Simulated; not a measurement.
Results of a calculation; reference values are marked as such.
The argon ion Ar2+, 16 electrons, occupied as [Ne] 3p4 4s2 (not the ground configuration). Level of theory: Dirac Kohn-Sham, OLYP, spin-unpolarised, spherical densities, point nucleus; open shells fill j = l - 1/2 first (a radial shooting solver on a logarithmic mesh with Libxc functionals).

Normalised radial functions P(r) = r R(r) (large component), r in bohr:

r          3p3/2
0.01016   0.0063
0.01504   0.0133
0.02226   0.0272
0.03294   0.0541
0.04836   0.1018
0.07157   0.1819
0.1059    0.2961
0.1555    0.4168
0.2302    0.4733
0.3406    0.3394
0.5041   -0.0618
0.7401   -0.5921
1.095    -0.9303
1.621    -0.7615
2.38     -0.3352
3.522    -0.0693
5.212    -0.0048
7.714    -0.0001

3p3/2: eigenvalue -47.785 eV, 1 radial node at r = 0.480 bohr, <r> = 1.36 bohr, 90 % of the charge inside 2.05 bohr.

Time and hardware: the calculation behind this took 0.06 s of wall time on one thread (processor not recorded).
